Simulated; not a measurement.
Basis-set series for C₃H₅AlO (`C[C]1=[C](O)[AlH]1`). Total charge 0; spin multiplicity 1. The structure was optimised at the PBE0-D4/def2-TZVP level. It is one conformer, not always the lowest.

| functional | basis | functions | energy (Eh) | HOMO (eV) | LUMO (eV) |
| --- | --- | --- | --- | --- | --- |
| PBE0-D4 | def2-SVP | 99 | -434.35597 | -6.72 | -0.45 |
| PBE0-D4 | def2-QZVPP | 448 | -434.67694 | -6.80 | -0.70 |
| ωB97M-V | def2-SVP | 99 | -434.58783 | -8.82 | 1.23 |
| ωB97M-V | def2-QZVPP | 448 | -434.91560 | -8.92 | 0.60 |

**Question.** Give the rows for def2-TZVPP. (An estimate is asked.)

**Answer.** Computed: 
```tsv
functional	basis	functions	energy (Eh)	HOMO (eV)	LUMO (eV)
PBE0-D4	def2-TZVPP	236	-434.65909	-6.78	-0.61
ωB97M-V	def2-TZVPP	236	-434.89828	-8.90	0.95
```

Positive LUMOs are unbound and depend on the basis.

Wall-clock times of runs on this molecule (10 atoms): PBE0-D4/def2-SVP single point, 2.2 s; PBE0-D4/def2-TZVP vibrational analysis, 4.2 min. They ran on 2 threads of Arm Neoverse V1. The hosts were shared with other jobs. The program was a development build.
